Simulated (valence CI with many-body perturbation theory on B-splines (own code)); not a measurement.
# Ts102+: calculated level list

Level of theory: configuration interaction combined with many-body perturbation theory (CI+MBPT): five valence electrons over a frozen Dirac-Fock core [Ne], radial functions for each j: 11 s, 11 p, 10 d, 8 f, 5 g, 2 h, with the one-electron correlation potential Σ1 (screened to all orders), the two-electron term Σ2, the three-electron term Σ3, Breit, model QED; selected single and double excitations, second order for the rest, scaled by the run's own slope (own B-spline code, finite nucleus).

No measured spectrum was set against this ion. As an estimate, large intervals hold to a few tenths of a per cent, small ones and those within an open d or f shell to about a per cent. Among the levels kept, up to 4300 cm⁻¹ of a level comes from second order outside the variational space, and about a tenth of that is noise between levels of different J, which matters for small intervals. The start configuration was taken from a lighter ion of the sequence.

Levels 46 to 90 of 200, with energies above the lowest level, (3s^2 3p1/2^2 3p3/2) J=3/2. "Leading %" is the weight of the configuration and term that name the level; weights of strongly mixed levels are sums over their largest components and can fall short, so below about 35 % the name and the second component can differ from the true leading terms, or belong to a minority configuration. In the jj column 3d3/2^4 stands for four electrons in 3d with j = 3/2.

| No. | Configuration | Term | J | E (× 10³ cm⁻¹) | Leading % | g | Leading jj |
| --- | --- | --- | --- | --- | --- | --- | --- |
| 46 | 3s²3p3d² | ⁴G° | 7/2 | 43191 | 49 | 0.991 | 3s^2 3p1/2 3d3/2 3d5/2 (97 %) |
| 47 | 3s²3p3d² | ⁴G° | 5/2 | 43267 | 18 | 1.024 | 3s^2 3p1/2 3d3/2 3d5/2 (81 %) |
| 48 | 3s²3p3d² | ⁴D° | 3/2 | 43336 | 43 | 1.112 | 3s^2 3p1/2 3d3/2 3d5/2 (98 %) |
| 49 | 3s²3p3d² | ²H° | 9/2 | 43367 | 57 | 0.973 | 3s^2 3p1/2 3d3/2 3d5/2 (100 %) |
| 50 | 3s²3p3d² | ⁴P° | 1/2 | 43395 | 47 | 1.716 | 3s^2 3p1/2 3d3/2 3d5/2 (95 %) |
| 51 | 3s²3p3d² | ⁴D° | 5/2 | 44011 | 14 | 1.121 | 3s^2 3p1/2 3d3/2 3d5/2 (77 %) |
| 52 | 3s²3p3d² | ²F° | 7/2 | 44037 | 43 | 1.081 | 3s^2 3p1/2 3d3/2 3d5/2 (85 %) |
| 53 | 3s²3p3d² | ²P° | 3/2 | 44150 | 25 | 1.288 | 3s^2 3p1/2 3d3/2 3d5/2 (82 %) |
| 54 | 3s3p²3d² | ⁴F | 7/2 | 46008 | 29 | 1.172 | 3s 3p1/2^2 3d3/2 3d5/2 (100 %) |
| 55 | 3s3p²3d² | ⁴F | 5/2 | 46054 | 25 | 1.147 | 3s 3p1/2^2 3d3/2 3d5/2 (100 %) |
| 56 | 3s3p²3d² | ⁴P | 3/2 | 46168 | 30 | 1.511 | 3s 3p1/2^2 3d3/2 3d5/2 (100 %) |
| 57 | 3s3p²3d² | ²G | 9/2 | 46241 | 32 | 1.126 | 3s 3p1/2^2 3d3/2 3d5/2 (100 %) |
| 58 | 3s3p²3d² | ²F | 5/2 | 46318 | 26 | 1.069 | 3s 3p1/2^2 3d3/2 3d5/2 (100 %) |
| 59 | 3s3p²3d² | ²G | 7/2 | 46387 | 35 | 0.918 | 3s 3p1/2^2 3d3/2 3d5/2 (100 %) |
| 60 | 3s3p²3d² | ²P | 3/2 | 46453 | 23 | 1.089 | 3s 3p1/2^2 3d3/2 3d5/2 (100 %) |
| 61 | 3s3p²3d² | ²P | 1/2 | 46544 | 34 | 1.286 | 3s 3p1/2^2 3d3/2 3d5/2 (100 %) |
| 62 | 3s²3p3d² | ⁴D° | 7/2 | 48804 | 42 | 1.223 | 3s^2 3p1/2 3d5/2^2 (99 %) |
| 63 | 3s²3p3d² | ²G° | 9/2 | 48871 | 39 | 1.100 | 3s^2 3p1/2 3d5/2^2 (100 %) |
| 64 | 3s²3p3d² | ²P° | 3/2 | 48976 | 30 | 1.283 | 3s^2 3p1/2 3d5/2^2 (100 %) |
| 65 | 3s²3p3d² | ²F° | 5/2 | 49014 | 39 | 1.057 | 3s^2 3p1/2 3d5/2^2 (100 %) |
| 66 | 3s²3p3d² | ²P° | 1/2 | 49377 | 70 | 0.606 | 3s^2 3p1/2 3d5/2^2 (100 %) |
| 67 | 3s²3p²4s | ⁴P | 1/2 | 50969 | 45 | 1.974 | 3s^2 3p1/2^2 4s (100 %) |
| 68 | 3s3p²3d² | ⁴F | 9/2 | 51547 | 36 | 1.249 | 3s 3p1/2^2 3d5/2^2 (100 %) |
| 69 | 3s3p²3d² | ⁴P | 5/2 | 51780 | 23 | 1.320 | 3s 3p1/2^2 3d5/2^2 (100 %) |
| 70 | 3s3p²3d² | ²F | 7/2 | 51895 | 27 | 1.074 | 3s 3p1/2^2 3d5/2^2 (100 %) |
| 71 | 3s3p²3d² | ²D | 3/2 | 51979 | 28 | 1.024 | 3s 3p1/2^2 3d5/2^2 (100 %) |
| 72 | 3s²3p²4p | ²P° | 1/2 | 52136 | 48 | 0.635 | 3s^2 3p1/2^2 4p1/2 (100 %) |
| 73 | 3s3p²3d² | ⁴P | 1/2 | 52238 | 41 | 1.934 | 3s 3p1/2^2 3d5/2^2 (100 %) |
| 74 | 3s²3p³ | ²P° | 3/2 | 62380 | 50 | 1.294 | 3s^2 3p3/2^3 (99 %) |
| 75 | 3s²3p²4p | ²P° | 3/2 | 64584 | 36 | 1.314 | 3s^2 3p1/2^2 4p3/2 (100 %) |
| 76 | 3s3p⁴ | ⁴P | 3/2 | 64760 | 69 | 1.471 | 3s 3p1/2 3p3/2^3 (86 %) |
| 77 | 3s3p⁴ | ²D | 5/2 | 65062 | 61 | 1.272 | 3s 3p1/2 3p3/2^3 (90 %) |
| 78 | 3s3p⁴ | ²P | 1/2 | 65332 | 45 | 1.447 | 3s 3p1/2 3p3/2^3 (68 %) |
| 79 | 3s3p⁴ | ²P | 3/2 | 65367 | 34 | 1.142 | 3s 3p1/2 3p3/2^3 (76 %) |
| 80 | 3s²3p²3d | ²F | 7/2 | 65863 | 39 | 1.068 | 3s^2 3p3/2^2 3d3/2 (99 %) |
| 81 | 3s²3p²3d | ²F | 5/2 | 65937 | 25 | 1.120 | 3s^2 3p3/2^2 3d3/2 (90 %) |
| 82 | 3s²3p²4d | ²D | 3/2 | 65970 | 44 | 0.779 | 3s^2 3p1/2^2 4d3/2 (100 %) |
| 83 | 3s²3p²3d | ⁴D | 3/2 | 66047 | 24 | 1.133 | 3s^2 3p3/2^2 3d3/2 (76 %) |
| 84 | 3s²3p²3d | ⁴P | 1/2 | 66097 | 37 | 1.670 | 3s^2 3p3/2^2 3d3/2 (68 %) |
| 85 | 3s²3p²3d | ²D | 3/2 | 66244 | 58 | 0.790 | 3s^2 3p3/2^2 3d3/2 (85 %) |
| 86 | 3s3p³3d | ⁶D° | 3/2 | 67680 | 29 | 1.241 | 3s 3p1/2 3p3/2^2 3d3/2 (87 %) |
| 87 | 3s3p³3d | ⁶D° | 1/2 | 67798 | 48 | 2.177 | 3s 3p1/2 3p3/2^2 3d3/2 (99 %) |
| 88 | 3s3p³3d | ⁴F° | 5/2 | 67845 | 36 | 1.168 | 3s 3p1/2 3p3/2^2 3d3/2 (98 %) |
| 89 | 3s3p³3d | ⁴G° | 7/2 | 68002 | 38 | 1.129 | 3s 3p1/2 3p3/2^2 3d3/2 (100 %) |
| 90 | 3s3p³3d | ²G° | 9/2 | 68184 | 50 | 1.116 | 3s 3p1/2 3p3/2^2 3d3/2 (100 %) |

Timing: the calculation behind this needed 3.9 min (wall time) on one thread of Intel Xeon Platinum 8259CL (Skylake/Cascade Lake). The host was shared, so the time is rough.
